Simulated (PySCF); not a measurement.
Molecule: SMILES BOBC#CC, C$_{3}$H$_{6}$B$_{2}$O.

Bonds (- single, = double, # triple, : aromatic): B1-O2, O2-B3, B3-C4, C4#C5, C5-C6. B1 carries H7, H8; B3 carries H9; C6 carries H10, H11, H12.

Frames of a GFN2-xTB Langevin trajectory at 400 K; GIAO PBE0/pcSseg-1 shieldings in PySCF 2.14, gas phase, non-relativistic; equivalent atoms averaged within each frame.

Chemical shifts δ = σref − σ; BF3·OEt2 for $^{11}$B (σ = 100.07 ppm); H2O for $^{17}$O (σ = 336.08 ppm); $^{13}$C (σ = 186.93 ppm), $^{1}$H (σ = 31.72 ppm) vs TMS, all at this level. The references are static minima.

Question: How do the shifts (ppm) fluctuate along the trajectory?

Answer: 
```
         time (fs)    B1    B3     O2     C5    C4    C6    H9  H7/H8  H10/H11/H12
               250  44.5  33.1  318.8  109.9  99.0   9.0  5.82   5.56         2.91
               425  42.7  33.0  319.6  107.7  94.0  -4.9  5.47   5.96         1.27
               625  39.1  30.4  302.5  115.5  91.7  14.1  5.61   6.59         3.02
               800  40.7  28.5  372.1  129.0  98.8  10.0  4.08   5.80         2.79
              1000  42.7  30.8  305.3  121.0  96.6   6.0  5.45   5.25         1.65
    mean of frames  42.0  31.1  323.7  116.6  96.0   6.8  5.29   5.83         2.33
standard deviation   2.1   1.9   28.2    8.6   3.2   7.2  0.69   0.50         0.81
```

5 frames give an uncertainty of the mean of about the standard deviation over 2.2 at best, since frames this close in time may not be independent; classical motion lacks zero-point vibration, and the reference would need the same averaging.

Time and hardware: 5 timed runs behind this (PBE0/pcSseg-1 NMR shielding; inputs of 12 atoms) took 6.9 to 7.2 s of wall time each (median 7.1 s), on one thread of Arm Neoverse V2. The hosts were shared, so the times are rough.
